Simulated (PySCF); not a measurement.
The PySCF input:
```python
from pyscf import gto, scf, mcscf, mrpt
import numpy

mol = gto.M(
    atom='''
C    -0.000000   -0.000000   -0.508460
O     0.000000    0.000000    0.582126
H    -0.000000   -0.000000   -1.606252
''',
    basis='sto-3g',
    charge=1,
    spin=0,
    verbose=4,
)

mf = scf.RHF(mol)
mf.kernel()
mc = mcscf.CASSCF(mf, 4, 4)
mc.fix_spin_(ss=0.0)
mc.kernel()
occ = numpy.linalg.eigvalsh(mc.fcisolver.make_rdm1(mc.ci, mc.ncas, mc.nelecas))[::-1]
ss = mc.fcisolver.spin_square(mc.ci, mc.ncas, mc.nelecas)[0]
print('natural occupations', occ.round(4), ' <S^2>', round(ss, 4))
e2 = mrpt.NEVPT(mc).kernel()
print('E(NEVPT2) = %.10f' % (mc.e_tot + e2))
```

Problem. What SCF-reference HOMO-LUMO gap does CASSCF(4,4)+NEVPT2/STO-3G run with PySCF give?

Solution. 23.53 eV

Problem. What is the computed SCF-reference HOMO energy (CASSCF(4,4)+NEVPT2/STO-3G)?

Solution. -27.18 eV

Problem. Estimate the NEVPT2 correction that CASSCF(4,4)+NEVPT2/STO-3G returns for this input.

Solution. -0.0505 Eh

Problem. What is the computed number of basis functions (CASSCF(4,4)+NEVPT2/STO-3G)?

Solution. 11

Problem. What is the computed SCF-reference Mulliken (on the basis functions themselves) charges in atom order (CASSCF(4,4)+NEVPT2/STO-3G)?

Solution. C1 0.53, O2 0.10, H3 0.37
